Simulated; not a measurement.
Species: Hf+. Configuration: [Xe] 4f14 5d1 6s1 7s1 (not the ground configuration).

Calculated with a radial shooting solver on a logarithmic mesh with Libxc functionals: Dirac Kohn-Sham, BP86, spin-unpolarised, spherical densities, finite nucleus; open shells fill j = l - 1/2 first; Fermi nuclear charge, rms radius 5.347 fm.

Energy parts (eV):
total: -410809.59
kinetic: 459353.99
electron-nucleus: -1021973.44
Hartree: 160278.14
exchange-correlation: -8468.28

Orbitals (lengths in bohr, moments of r in powers of bohr; <r^-3> diverges for s and p1/2; r(90%) holds 90 % of the orbital's charge):
orbital,occ.,eigenvalue (eV),<r^-3>,<r^4>,r(90%)
1s1/2,2,-65200.05,-,6.625e-07,0.0345
2s1/2,2,-11154.62,-,0.0001002,0.125
2p1/2,2,-10656.58,-,0.00006066,0.110
2p3/2,4,-9464.334,14850,0.00008640,0.120
3s1/2,2,-2551.781,-,0.003732,0.306
3p1/2,2,-2330.383,-,0.003310,0.298
3p3/2,4,-2074.903,3320,0.004304,0.318
3d3/2,4,-1699.185,571.3,0.002954,0.290
3d5/2,6,-1643.470,490.5,0.003201,0.296
4s1/2,2,-524.6127,-,0.08934,0.673
4p1/2,2,-433.8166,-,0.09862,0.691
4p3/2,4,-375.3532,759.9,0.1288,0.739
4d3/2,4,-225.9348,113.4,0.1714,0.794
4d5/2,6,-215.2308,95.40,0.1868,0.812
4f5/2,6,-31.0631,16.02,0.8783,1.13
4f7/2,8,-29.3163,15.24,0.9644,1.16
5s1/2,2,-80.1397,-,3.093,1.63
5p1/2,2,-54.3335,-,4.993,1.84
5p3/2,4,-46.4469,100.5,6.911,2.00
5d3/2,1,-14.5710,6.738,43.17,3.16
5d5/2,0,-13.9560,5.521,48.52,3.26
6s1/2,1,-14.5490,-,149.6,4.31
7s1/2,1,-5.0365,-,3429,9.38

The highest occupied level is 7s1/2 at -5.036 eV. The configuration is held as typed, so some empty levels lie below it. Summed over all electrons, <r^2> = 94.62 bohr^2, which gives a Langevin (diamagnetic) susceptibility term of -74.9 x 10^-6 cm^3/mol.

Timing: the run behind this took 0.26 s of wall time on one thread of Arm Neoverse N1. The host was shared, so the time is rough.
